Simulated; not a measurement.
Consider the isomerisation: `CNBCN` → `BN(C)CN`.

Computed with an electronic-structure code on PBE0-D4/def2-TZVP structures; ΔE is electronic, products minus reactants. CCSD(T)/CBS adds triple-zeta CCSD(T) − MP2 to the extrapolated MP2 energy (def2 sets, frozen cores). Functionals use def2-TZVPP. One conformer a species, not always the lowest.

```json
{"species": "`CNBCN`", "B2PLYP energy (Eh)": "-215.90302"}
{"species": "`BN(C)CN`", "B2PLYP energy (Eh)": "-215.89090"}
```

(1) Work out ΔE.

Largest T1 diagnostic among the species: 0.012.

Answers

(1) ΔE = (-215.89090) − (-215.90302) = 0.01212 Eh = +31.8 kJ/mol. CCSD(T)/CBS gives +30.5 kJ/mol.

The D4 term adds −5.2 kJ/mol with B3LYP and −2.7 kJ/mol with PBE0; it sums over pairs of atoms, weighted by their polarisabilities, and B3LYP, whose exchange is more repulsive, gets the larger term. In def2-TZVPP, CCSD(T) changes the Hartree–Fock value by −10.2 kJ/mol (the triples alone add −2.9 kJ/mol) and MP2 changes it by −10.8 kJ/mol.

B3LYP here is the variant with VWN-RPA as its local correlation; programs differ in this.

Wall-clock times of runs on species here (14 atoms): PBE0-D4/def2-TZVPP single point (2 runs), 1.2 to 2.2 s each; PBE0-D4/def2-TZVP relaxation (2 runs), 10 to 26 s each; CCSD(T)/def2-TZVPP single point (2 runs), 77 s to 3.3 min each. They ran on 4 threads of AMD EPYC 9R45 or Arm Neoverse V2. The hosts were shared, and the program was a development build.
